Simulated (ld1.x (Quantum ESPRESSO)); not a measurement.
**Logarithmic derivatives: plutonium (Pu), TM**

plutonium, norm-conserving Troullier–Martins (Kleinman–Bylander form), made with ld1.x (Quantum ESPRESSO) 7.5 (LDA (PZ), scalar-relativistic). Core [Rn], reference 5f6 6d0 7s1.5 7p0 (charge +0.5). Waves: 7s (bound): rc 2.45 bohr; 7p (bound, empty): rc 4.20 bohr; 6d (bound, empty): rc 4.00 bohr; 5f (bound): rc 1.25 bohr. Local part: all-electron potential smoothed inside 1.00 bohr (lloc = -1). Core correction: a·sin(br)/r model core, default radius (core density twice the valence density).

The phase is arctan(r·u′/u) with u = r·R(r), unwrapped; energies in Ry, scanned from -2 to 5 Ry. A pole is an energy at which the radial function vanishes at the test radius. The pseudo phase is shifted by a multiple of π to meet the all-electron one at the reference energy, and phase errors are pseudo minus all-electron; the curves can meet again beyond the range given. Levels narrower than the energy grid can be missing from the lists of poles.

**Question.** For each channel, where are the poles, and over which energies does the pseudopotential scatter like the atom?

**Answer.**

```tsv
channel	radius (bohr)	reference energy (Ry)	poles, all-electron	poles, pseudo	unbroken range about the reference energy with phases within 0.05 rad	phase error 1 Ry above the reference energy (rad)
s	4.54	-0.48	-0.06, 2.80	-0.08, 0.78, 3.54	below 0.2	-0.915
p	4.54	-0.22	-1.86, 0.70, 3.88	0.54, 2.13	-1.8 to 0.6	-0.092
d	4.54	-0.31	-0.12, 2.00	-0.12, 2.01	the whole range	+0.021
f	4.54	-0.37	-0.36, 1.38, 4.03	-0.36, 1.38, 4.03	the whole range	+0.000
```

Note: ghost states, extra bound levels that the all-electron valence spectrum of the same l lacks: s at -388.7 eV, p at -386.3 eV, s at -100.9 eV, d at -85.5 eV, p at -61.2 eV. A true bound ghost makes a file unfit for plane-wave use.

Phases in the d channel:

| E (Ry) | all-electron | pseudo |
| --- | --- | --- |
| -2.00 | 1.404 | 1.404 |
| -1.52 | 1.373 | 1.373 |
| -1.04 | 1.313 | 1.313 |
| -0.56 | 1.057 | 1.057 |
| -0.08 | -1.616 | -1.616 |
| 0.40 | -1.964 | -1.961 |
| 0.88 | -3.836 | -3.814 |
| 1.36 | -4.552 | -4.548 |
| 1.84 | -4.686 | -4.683 |
| 2.32 | -4.762 | -4.760 |
| 2.80 | -4.850 | -4.847 |
| 3.28 | -5.095 | -5.088 |
| 3.76 | -7.220 | -7.239 |
| 4.24 | -7.690 | -7.698 |
| 4.72 | -7.784 | -7.791 |

The phases are scanned on a grid, which can step over a narrow ghost, so a range of agreement may be shorter than given.

Cost: the run behind this took 2.6 s of wall time on one thread (processor not recorded).
